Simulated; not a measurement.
Ligand exchange: BH2(CH3) + InH2(NH2) → BH(CH3)(NH2) + InH3

Species: BH2(CH3), singlet; InH2(NH2), singlet; BH(CH3)(NH2), singlet; InH3 `[InH3]`, singlet. The partners trade H for NH2: B–H and In–NH2 bonds give way to B–NH2 and In–H.

Shapes, held fixed at every level: PBE0-D4/def2-TZVP. Programs: an electronic-structure code. The zero-point and thermal change to 298 K, harmonic and unscaled (PBE0-D4/def2-TZVP), is +1.6 kJ/mol.

Problem. Estimate ΔH(298 K) of this reaction.

Solution. The highest level, CCSD(T)/def2-TZVPP, gives ΔH(298 K) = -119.0 kJ/mol; the levels span -138.2 to -114.6. The column of differences is taken from that level and isn't an error. No measured value is set beside it here. For atoms past krypton def2 sets carry core potentials with scalar relativity. Outer-core shells of In are correlated, in sets that cover them unevenly. Core time is wall time times threads, on shared x86 and Arm servers, and rough.

```csv
level,kind,ΔH(298 K) (kJ/mol),less CCSD(T)/def2-TZVPP,core time (sum over the molecules)
PBE-D4/def2-TZVPP,GGA,-125.7,-6.7,12 s
PBE0-D4/def2-TZVPP,global hybrid,-128.4,-9.4,11 s
r2SCAN0-D4/def2-TZVPP,global hybrid,-127.4,-8.4,18 s
wB97M-V/def2-TZVPP,range-separated hybrid,-125.2,-6.2,41 s
B2PLYP/def2-TZVPP,double hybrid,-118.9,+0.1,20 s
MP2/def2-SVP,perturbation theory,-138.2,-19.2,–
MP2/def2-TZVPP,perturbation theory,-114.6,+4.4,–
CCSD(T)/def2-TZVPP,coupled cluster or CI,-119.0,0.0,91 s
```

Timing: 32 timed runs behind this (inputs of 4 to 9 atoms) took 0.6 to 65 s of wall time each (median 2.4 s), on 2 threads (processor not recorded). Among them: CCSD(T)/def2-SVP single point (4 runs), 0.6 to 1.4 s each; PBE0-D4/def2-TZVP vibrational analysis (4 runs), 30 to 65 s each. The times give a sense of scale, and aren't a controlled comparison. The program was a development build.
